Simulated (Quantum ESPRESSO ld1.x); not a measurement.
Task: Ionisation ladder of protactinium, from Pa I to Pa XXII. Each ion is in the ground configuration listed by NIST, and IE = E(next ion) - E(this ion). All-electron calculation, scalar-relativistic Kohn-Sham, LDA (Slater exchange, VWN5 correlation), spin-polarised, spherical densities, point nucleus; open shells are filled with parallel spins first. Program: ld1.x of Quantum ESPRESSO 7.5.

| species | configuration | IE, Delta-SCF (eV) | -e(HOMO) (eV) | HOMO | <r> HOMO (bohr) |
|---|---|---|---|---|---|
| Pa I | [Rn] 5f2 6d1 7s2 | 5.794 | 2.788 | 6d up | 3.25 |
| Pa II | [Rn] 5f2 7s2 | 12.994 | 9.847 | 7s down | 3.75 |
| Pa III | [Rn] 5f2 6d1 | 18.427 | 14.636 | 6d up | 2.77 |
| Pa IV | [Rn] 5f2 | 31.667 | 24.967 | 5f up | 1.48 |
| Pa V | [Rn] 5f1 | 45.874 | 38.510 | 5f up | 1.38 |
| Pa VI | [Rn] | 76.403 | 70.240 | 6p | 1.71 |
| Pa VII | [Hg] 6p5 | ? | 82.711 | 6p down | 1.68 |
| Pa VIII | [Hg] 6p4 | 101.78 | 95.428 | 6p down | 1.64 |
| Pa IX | [Hg] 6p3 | 117.90 | 111.16 | 6p up | 1.61 |
| Pa X | [Hg] 6p2 | 131.63 | 124.81 | 6p up | 1.58 |
| Pa XI | [Hg] 6p1 | 145.43 | 138.62 | 6p up | 1.55 |
| Pa XII | [Hg] | 191.56 | 183.74 | 6s | 1.35 |
| Pa XIII | [Xe] 4f14 5d10 6s1 | 208.98 | 201.04 | 6s up | 1.33 |
| Pa XIV | [Xe] 4f14 5d10 | 296.05 | 283.86 | 5d | 0.868 |
| Pa XV | [Xe] 4f14 5d9 | 321.05 | 308.67 | 5d down | 0.857 |
| Pa XVI | [Xe] 4f14 5d8 | 346.45 | 333.89 | 5d down | 0.847 |
| Pa XVII | [Xe] 4f14 5d7 | 372.20 | 359.49 | 5d down | 0.837 |
| Pa XVIII | [Xe] 4f14 5d6 | ? | 385.41 | 5d down | 0.827 |
| Pa XIX | [Xe] 4f14 5d5 | 431.25 | 417.92 | 5d up | 0.817 |
| Pa XX | [Xe] 4f14 5d4 | ? | 445.15 | 5d up | 0.808 |
| Pa XXI | [Xe] 4f14 5d3 | ? | 472.73 | 5d up | 0.800 |
| Pa XXII | [Xe] 4f14 5d2 | 514.37 | 500.62 | 5d up | 0.791 |

Estimate the withheld Delta-SCF values.

Result: Pa VII: 88.999 eV (NIST 85); Pa XVIII: 398.24 eV (NIST 395); Pa XX: 458.63 eV (NIST 460); Pa XXI: 486.36 eV (NIST 488).

Beside tabulated values, note that scalar-relativistic runs lack spin-orbit coupling.

Run times: 23 timed runs behind this needed 0.81 to 1.1 s of wall time each (median 0.88 s), on one thread (processor not recorded).
